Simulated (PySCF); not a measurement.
Run record: geometry optimisation, `C/C=C(\C)CCC` ((E)-3-methyl-2-hexene).

Computed with PBE0-D3(BJ)/def2-SVP geometry optimisation, gas phase (PySCF 2.14.0). Start geometry: GFN2-xTB. The input is one job of a driver script: a line of settings, then coordinates in Å.

Input:
```
{"job": {"xc": "PBE0", "basis": "def2-SVP", "d3": "d3bj", "grid": 2, "kind": "geom"}, "charge": 0, "multiplicity": 1}
C     -2.347318    -1.418212     0.316672
C     -1.130741    -0.993120    -0.446432
C     -0.575159     0.210490    -0.361722
C     -1.133768     1.275979     0.537485
C      0.656022     0.573569    -1.143535
C      1.873519     0.807987    -0.240692
C      2.291537    -0.459204     0.493415
H     -2.216544    -1.243953     1.384431
H     -3.221618    -0.849245    -0.003410
H     -2.552666    -2.473705     0.161129
H     -0.699764    -1.731541    -1.108108
H     -0.730594     2.252443     0.281272
H     -2.218771     1.316516     0.458392
H     -0.887640     1.065971     1.579069
H      0.889654    -0.222808    -1.852959
H      0.461129     1.486930    -1.713476
H      2.704378     1.161066    -0.856086
H      1.643929     1.588963     0.486497
H      2.566119    -1.237669    -0.215310
H      3.146480    -0.263365     1.137208
H      1.472897    -0.830147     1.105688
```

Task: Give the output.

Result: 
```
step   0  E = -274.63747067  max force = 0.012880
step   1  E = -274.63982052  max force = 0.002444
step   2  E = -274.63986557  max force = 0.000637
step   3  E = -274.63988160  max force = 0.001517
step   4  E = -274.63991806  max force = 0.001330
step   5  E = -274.64000887  max force = 0.001089
step   6  E = -274.64015790  max force = 0.001562
step   7  E = -274.64027570  max force = 0.001268
step   8  E = -274.64036267  max force = 0.000528
step   9  E = -274.64042266  max force = 0.000505
step  10  E = -274.64048108  max force = 0.000663
step  11  E = -274.64050003  max force = 0.000261
step  12  E = -274.64050510  max force = 0.000159
optimisation converged
```

Energies in Eh; «max force» is the largest Cartesian gradient component in Eh/bohr.

Task: Give the first gradient maximum in eV/Å.

Result: With 1 Eh/bohr = 51.422 eV/Å, 0.662 eV/Å.

Task: How much energy does the optimisation release, in kcal/mol?

Result: E(step 0) − E(last step) = 0.003034 Eh, which is 1.9 kcal/mol.

Main results: final energy -274.64051 Eh after 12 steps; dipole 0.32 D.

The run took 3.0 min of wall time on one thread, Intel Xeon Platinum 8488C (x86_64) (shared host), and the process peaked at 0.78 GiB of memory.
Labels such as C1 count atoms from 1, the log's own numbers from 0.
